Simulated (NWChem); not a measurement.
System: AlAsH$_{6}$O; SMILES of its parts [AsH3].[OH][AlH2]

The following NWChem deck was run.

```
start job
memory heap 200 mb stack 900 mb global 1100 mb
geometry units angstroms noautosym nocenter noautoz
  Al    -0.601341     1.606300    -0.079624
  H     -1.247481     1.472814     1.375596
  H     -1.483236     1.656751    -1.400167
  O      1.000210     2.252403    -0.231861
  H      1.499263     2.425609     0.576381
  As    -0.081589    -1.132992    -0.371818
  H      0.790443    -1.925977     0.592707
  H      0.609593    -1.628209    -1.633259
  H     -1.218563    -2.144355    -0.412071
end
basis spherical
  * library pcsseg-1
end
dft
  xc bhlyp
  iterations 150
end
property
  shielding
end
task dft property
```

Output (shortened):

```
             Northwest Computational Chemistry Package (NWChem) 7.3.0
             --------------------------------------------------------

                             Geometry "geometry" -> ""
                             -------------------------

 Output coordinates in angstroms (scale by  1.889725989 to convert to a.u.)

  No.       Tag          Charge          X              Y              Z
 ---- ---------------- ---------- -------------- -------------- --------------
    1 Al                  13.0000    -0.60134100     1.60630000    -0.07962400
    2 H                    1.0000    -1.24748100     1.47281400     1.37559600
    3 H                    1.0000    -1.48323600     1.65675100    -1.40016700
    4 O                    8.0000     1.00021000     2.25240300    -0.23186100
    5 H                    1.0000     1.49926300     2.42560900     0.57638100
    6 As                  33.0000    -0.08158900    -1.13299200    -0.37181800
    7 H                    1.0000     0.79044300    -1.92597700     0.59270700
    8 H                    1.0000     0.60959300    -1.62820900    -1.63325900
    9 H                    1.0000    -1.21856300    -2.14435500    -0.41207100

 Effective nuclear repulsion energy (a.u.)     230.8145149392

                              NWChem Property Module
                              ----------------------

  itol2e modified to match energy
  convergence criterion.

                                 NWChem DFT Module
                                 -----------------

 Summary of "ao basis" -> "ao basis" (spherical)
 ------------------------------------------------------------------------------
       Tag                 Description            Shells   Functions and Types
 ---------------- ------------------------------  ------  ---------------------
 Al                         pcsseg-1                10       24   4s5p1d
 H                          pcsseg-1                 3        5   2s1p
 O                          pcsseg-1                 7       17   3s3p1d
 As                         pcsseg-1                15       41   5s7p3d

  itol2e modified to match energy
  convergence criterion.

            General Information
            -------------------
          SCF calculation type: DFT
          Wavefunction type:  closed shell.
          No. of atoms     :     9
          No. of electrons :    60
           Alpha electrons :    30
            Beta electrons :    30
          Charge           :     0
          Spin multiplicity:     1
          Use of symmetry is: off; symmetry adaption is: off
          Maximum number of iterations: 150
          AO basis - number of functions:   112
                     number of shells:    50
          Convergence on energy requested:  1.00D-07
          Convergence on density requested:  1.00D-05
          Convergence on gradient requested:  5.00D-04

              XC Information
              --------------
                        BHLYP Method XC Functional
                     Hartree-Fock (Exact) Exchange  0.500
                        Slater Exchange Functional  0.500 local
                    Becke 1988 Exchange Functional  0.500 non-local
              Lee-Yang-Parr Correlation Functional  1.000

             Grid Information
             ----------------
          Grid used for XC integration:  fine
          Radial quadrature: Mura-Knowles
          Angular quadrature: Lebedev.
          Tag              B.-S. Rad. Rad. Pts. Rad. Cut. Ang. Pts.
          ---              ---------- --------- --------- ---------
          Al                  1.25      123          11.0       770
          H                   0.35       60          13.0       590
          O                   0.60       70          13.0       590
          As                  1.15      140          11.0       974
          Grid pruning is: on
          Number of quadrature shells:   693
          Spatial weights used:  Erf1

[...]

          -----------------------------------------
          Chemical Shielding Tensors (GIAO, in ppm)
          -----------------------------------------

                                NWChem CPHF Module
                                ------------------

  scftype          =     RHF
  nclosed          =       30
  nopen            =        0
  variables        =     2460
  # of vectors     =        3
  tolerance        = 0.10D-03
  level shift      = 0.00D+00
  max iterations   =       50
  max subspace     =       30

 SCF residual:    6.8777275689208816E-005

Iterative solution of linear equations
  No. of variables     2460
  No. of equations        3
  Maximum subspace       30
        Iterations       50
       Convergence  1.0D-04

   iter   nsub   residual    time
   ----  ------  --------  ---------
     1      3    6.45D-01     108.2
     2      6    4.99D-02     125.7
     3      9    4.15D-03     140.5
     4     12    5.23D-04     156.1
     5     15    6.44D-05     170.9

      Atom:    1  Al
        Diamagnetic
    792.3019     -0.3347     -0.4255
     -0.3347    798.8149      1.0189
     -0.4255      1.0189    786.8606

        Paramagnetic
   -334.5674     24.3765      4.7064
     24.3765   -399.8161     -9.4899
      4.7064     -9.4899   -317.5650

        Total Shielding Tensor
    457.7345     24.0417      4.2809
     24.0417    398.9989     -8.4709
      4.2809     -8.4709    469.2957

           isotropic =     442.0097
          anisotropy =      43.0625

          Principal Components and Axis System
                 1           2           3
              470.7181    466.0068    389.3042

      1         0.2809      0.8991     -0.3357
      2        -0.0192      0.3550      0.9347
      3         0.9596     -0.2561      0.1169

      Atom:    2  H
        Diamagnetic
     26.1667     -0.6607     -4.6946
     -0.6607     26.4186      1.1956
     -4.6946      1.1956     31.8593

        Paramagnetic
      0.0644      0.4204      1.1599
      0.4204     -0.3924     -0.5494
      1.1599     -0.5494     -2.6529

        Total Shielding Tensor
     26.2311     -0.2403     -3.5347
     -0.2403     26.0262      0.6463
     -3.5347      0.6463     29.2065

           isotropic =      27.1546
          anisotropy =       6.7194

          Principal Components and Axis System
                 1           2           3
               31.6342     25.9576     23.8719

      1        -0.5473      0.1283      0.8271
      2         0.1189      0.9901     -0.0749
      3         0.8285     -0.0574      0.5571

      Atom:    3  H
        Diamagnetic
     27.9701     -1.8216      5.1525
     -1.8216     27.4214     -1.4566
      5.1525     -1.4566     29.8101

        Paramagnetic
     -0.6317      0.7873     -1.4323
      0.7873     -0.9358      0.5400
     -1.4323      0.5400     -1.9488

        Total Shielding Tensor
     27.3384     -1.0342      3.7202
     -1.0342     26.4856     -0.9166
      3.7202     -0.9166     27.8613

           isotropic =      27.2284
          anisotropy =       6.6965

          Principal Components and Axis System
                 1           2           3
               31.6928     26.1293     23.8632

      1         0.6624      0.1330      0.7373
      2        -0.2555      0.9652      0.0554
      3         0.7043      0.2251     -0.6733

      Atom:    4  O
        Diamagnetic
    400.3389     11.3851      7.3691
     11.3851    382.8454      2.7449
      7.3691      2.7449    387.2013

        Paramagnetic
    -77.1503    -16.3037    -10.7382
    -16.3037    -64.1758     -2.5359
    -10.7382     -2.5359    -93.6477

        Total Shielding Tensor
    323.1887     -4.9187     -3.3691
     -4.9187    318.6696      0.2090
     -3.3691      0.2090    293.5536

           isotropic =     311.8040
          anisotropy =      22.2046

          Principal Components and Axis System
                 1           2           3
              326.6070    315.6341    293.1707

      1         0.8456      0.5216      0.1138
      2        -0.5263      0.8502      0.0138
      3        -0.0895     -0.0715      0.9934

      Atom:    5  H
        Diamagnetic
     32.2036      5.2762     10.5827
      5.2762     24.4733      4.2963
     10.5827      4.2963     34.7151

        Paramagnetic
     -0.4167     -1.3618     -2.0254
     -1.3618      1.4258     -0.8782
     -2.0254     -0.8782     -0.8762

        Total Shielding Tensor
     31.7869      3.9144      8.5573
      3.9144     25.8991      3.4181
      8.5573      3.4181     33.8388

           isotropic =      30.5083
          anisotropy =      18.7202

          Principal Components and Axis System
                 1           2           3
               42.9884     24.9041     23.6323

      1         0.6429      0.3485      0.6821
      2         0.2891      0.7142     -0.6374
      3         0.7093     -0.6070     -0.3584

      Atom:    6  As
        Diamagnetic
   2878.6551      0.4642      0.1631
      0.4642   2878.3097     -0.3159
      0.1631     -0.3159   2878.4906

        Paramagnetic
  -1054.6298      3.5328      0.8802
      3.5328  -1084.0037     -5.6048
      0.8802     -5.6048  -1037.8033

        Total Shielding Tensor
   1824.0253      3.9970      1.0432
      3.9970   1794.3059     -5.9208
      1.0432     -5.9208   1840.6873

           isotropic =    1819.6729
          anisotropy =      32.6628

          Principal Components and Axis System
                 1           2           3
             1841.4481   1824.5497   1793.0209

      1         0.0314      0.9909     -0.1310
      2        -0.1219      0.1339      0.9835
      3         0.9920     -0.0149      0.1250

      Atom:    7  H
        Diamagnetic
     28.5160     -6.9329      8.5467
     -6.9329     27.4791     -7.9671
      8.5467     -7.9671     30.1358

        Paramagnetic
     -0.5730      1.6315     -2.2082
      1.6315     -0.4251      1.9193
     -2.2082      1.9193     -0.9169

[...]
```

Level: BHandHLYP/pcSseg-1, GIAO. Coordinates come from a B3LYP/6-31G* (spherical d) optimisation. The printed shielding anisotropy is the first printed principal value minus the mean of the other two.
